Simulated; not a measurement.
Program: an electronic-structure code.

Input:

```yaml
crystal:
  periodic: [false, false, false]
  atoms:
    - { symbol: Si, position_ang: [-0.167022, -0.170473, -0.067224] }
    - { symbol: O, position_ang: [-0.2314, -0.48022, 1.576601] }
    - { symbol: H, position_ang: [-0.232811, 0.344255, 2.100049] }
    - { symbol: O, position_ang: [1.397697, -0.016516, -0.627651] }
    - { symbol: H, position_ang: [1.996847, -0.675677, -0.228689] }
    - { symbol: O, position_ang: [-0.84064, 1.307446, -0.441412] }
    - { symbol: H, position_ang: [-1.749803, 1.175773, -0.772158] }
    - { symbol: "N", position_ang: [-1.060757, -1.469168, -0.778713] }
    - { symbol: H, position_ang: [-1.405277, -2.193512, -0.149379] }
    - { symbol: H, position_ang: [-0.743234, -1.865309, -1.662425] }
basis:
  gaussian: { orbitals: "6-31G*" }
hamiltonian:
  xc: pbe
  dispersion: d4
md:
  timestep: 1.0
  n_steps: 25
  ensemble: NVE
  temperature: 300.0
  initial_velocities: maxwell_boltzmann
  seed: 340053
  nose_hoover: { tau: 1.0, chain_length: 1 }
```

Launched with:

```bash
$ dft run input.yaml --threads 1 --pin off --max-ram 2048MiB --backend cpu --events-out ev --progress --plain --runs-dir out
```

Problem. Does this input run?

Solution. The program refused the input.

```
Error: YAML parse error: error: line 22 column 13: unknown variant `NVE`, expected one of nve, nve_milne, nvt_langevin, nvt_nose_hoover, npt_langevin
  --> <input>:22:13
   |
20 |   timestep: 1.0
21 |   n_steps: 25
22 |   ensemble: NVE
   |             ^ unknown variant `NVE`, expected one of nve, nve_milne, nvt_langevin, nvt_nose_hoover, npt_langevin
23 |   temperature: 300.0
24 |   initial_velocities: maxwell_boltzmann
```

Run time: the PBE-D4/6-31G* dynamics run behind this (10 atoms in its input) lasted 0.02 s of wall time on one thread of Arm Neoverse V1. The host was shared with other jobs. The program was a development build.
